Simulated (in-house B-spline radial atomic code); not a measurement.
Radial electron density of U6+, [Xe] 4f14 5d10 6s2 6p6. Level of theory: Dirac-Hartree-Fock, average of configuration, Fermi nucleus of rms radius 5.8571 fm; calculated with a radial B-spline atomic code at the basis-set limit.

Columns: r (bohr), 4πr²n(r) (electrons per bohr), bar.

```
0.000336    4.932 #
0.000417    6.781 ##
0.000518     9.27 ##
0.000644     12.6 ###
  0.0008    16.97 ####
0.000994    22.69 ######
 0.00124    30.18 #######
 0.00153    39.15 ##########
 0.00191    50.79 #############
 0.00237    64.32 ################
 0.00294    79.76 ####################
 0.00366    96.74 ########################
 0.00454    113.4 ############################
 0.00565    128.3 ################################
 0.00702    138.7 ##################################
 0.00872    142.7 ###################################
  0.0108    139.8 ###################################
  0.0135      132 #################################
  0.0167    125.6 ###############################
  0.0208    127.4 ################################
  0.0258    141.5 ###################################
  0.0321    163.1 ########################################
  0.0399    177.6 ############################################
  0.0495    172.3 ###########################################
  0.0615    152.8 ######################################
  0.0765    143.8 ####################################
   0.095      159 #######################################
   0.118    173.1 ###########################################
   0.147    151.4 ######################################
   0.182    114.2 ############################
   0.226    108.3 ###########################
   0.281    124.2 ###############################
    0.35    109.6 ###########################
   0.434    69.33 #################
    0.54    44.58 ###########
   0.671    38.18 #########
   0.833    29.07 #######
    1.04    17.59 ####
    1.29    11.65 ###
     1.6    8.061 ##
    1.99    4.065 #
    2.47    1.237 
    3.07   0.1984 
    3.81  0.01512 
    4.73 0.0004554 
    5.88 4.224e-06
```

On this grid the curve has 4 maxima, near 0.00872, 0.0399, 0.118, 0.281 bohr.

The 6s1/2 radial function P(r) = rR(r), positive near the nucleus, with its small component Q(r) (sign convention: Q ≈ (P' + κP/r)/2c):

```csv
r (bohr),P,Q
0.000217,0.02341,-0.007792
0.000336,0.03237,-0.01168
0.000518,0.04402,-0.01659
0.0008,0.05905,-0.02294
0.00124,0.0778,-0.03107
0.00191,0.09901,-0.04089
0.00294,0.1199,-0.05208
0.00454,0.1335,-0.06326
0.00702,0.1261,-0.07097
0.0108,0.07896,-0.06934
0.0167,-0.02234,-0.05122
0.0258,-0.1507,-0.01433
0.0399,-0.1965,0.02732
0.0615,-0.02038,0.03962
0.095,0.2594,0.004464
0.147,0.1193,-0.02875
0.226,-0.3661,-0.004013
0.35,-0.0482,0.02024
0.54,0.5866,-0.003505
0.833,-0.1907,-0.01196
1.29,-1.032,0.002224
1.99,-0.5714,0.004059
3.07,-0.08015,0.000702
4.73,-0.001855,1.769e-05
```

Cost: a run of the calculation behind this took 1.3 s (wall time) on one thread (processor not recorded).
